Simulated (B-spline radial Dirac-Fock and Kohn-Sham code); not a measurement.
## Photoabsorption cross section of Sg⁺ by shell

System: Sg⁺, [Rn] 5f14 6d3 7s2 (predicted ground configuration).

Method: independent-particle photoionisation in a Dirac-Hartree-Slater potential with a Latter tail, all multipoles, thresholds from Dirac-Fock ΔSCF. Computed with an atomic code on a B-spline grid.

Computed thresholds (eV): K 164752.3, L1 32835.0, L2 31802.6, L3 23933.5, M1 8744.5, M2 8268.1, M3 6376.1, M4 5651.9, M5 5310.3, N1 2461.5, N2 2235.9, N3 1705.1, N4 1355.6, N5 1265.0, N6 804.0, N7 778.7, O1 618.3, O2 520.4, O3 378.3, O4 234.3, O5 213.3, O6 46.88, O7 43.27, P1 111.0, P2 76.81, P3 50.53, P4 16.09, P5 14.87, Q1 15.84.

| photon energy (eV) | total (b) | K (%) | L (%) | M (%) | N (%) | O (%) | P (%) | Q (%) |
| --- | --- | --- | --- | --- | --- | --- | --- | --- |
| 178 | 7.853e+06 | – | – | – | – | 93.7 | 6.1 | 0.1 |
| 412 | 1.009e+06 | – | – | – | – | 90.4 | 9.3 | 0.3 |
| 463 | 1.045e+06 | – | – | – | – | 92.2 | 7.6 | 0.2 |
| 512 | 1.058e+06 | – | – | – | – | 93.3 | 6.5 | 0.2 |
| 560 | 1.110e+06 | – | – | – | – | 94.3 | 5.5 | 0.1 |
| 582 | 1.089e+06 | – | – | – | – | 94.5 | 5.3 | 0.1 |
| 972 | 4.137e+06 | – | – | – | 83.0 | 16.3 | 0.7 | 0.0 |
| 1690 | 1.729e+06 | – | – | – | 82.8 | 16.4 | 0.8 | 0.0 |
| 1740 | 1.739e+06 | – | – | – | 83.8 | 15.4 | 0.8 | 0.0 |
| 4170 | 258200 | – | – | – | 81.3 | 17.4 | 1.2 | 0.0 |
| 4330 | 236300 | – | – | – | 81.2 | 17.5 | 1.3 | 0.0 |
| 7850 | 193400 | – | – | 70.7 | 23.3 | 5.5 | 0.5 | 0.0 |
| 22900 | 14310 | – | – | 73.0 | 20.8 | 5.4 | 0.8 | 0.0 |
| 26500 | 22010 | – | 55.3 | 32.6 | 9.3 | 2.4 | 0.4 | 0.0 |
| 35500 | 17100 | – | 72.9 | 19.8 | 5.6 | 1.5 | 0.2 | 0.0 |
| 38700 | 13800 | – | 73.1 | 19.6 | 5.6 | 1.5 | 0.2 | 0.0 |
| 44300 | 9839 | – | 73.4 | 19.3 | 5.5 | 1.5 | 0.2 | 0.0 |
| 45800 | 9046 | – | 73.5 | 19.3 | 5.5 | 1.5 | 0.2 | 0.0 |
| 49500 | 7430 | – | 73.7 | 19.2 | 5.4 | 1.5 | 0.2 | 0.0 |
| 88600 | 1656 | – | 74.3 | 18.7 | 5.3 | 1.5 | 0.3 | 0.0 |
| 108000 | 987.7 | – | 74.3 | 18.6 | 5.3 | 1.5 | 0.3 | 0.0 |
| 119000 | 766.5 | – | 74.4 | 18.6 | 5.3 | 1.5 | 0.3 | 0.0 |
| 143000 | 474.3 | – | 74.4 | 18.6 | 5.3 | 1.5 | 0.3 | 0.0 |

Run: 20 s of CPU time on 1 thread of Intel(R) Xeon(R) Platinum 8488C (shared host), peak memory 0.56 GiB.
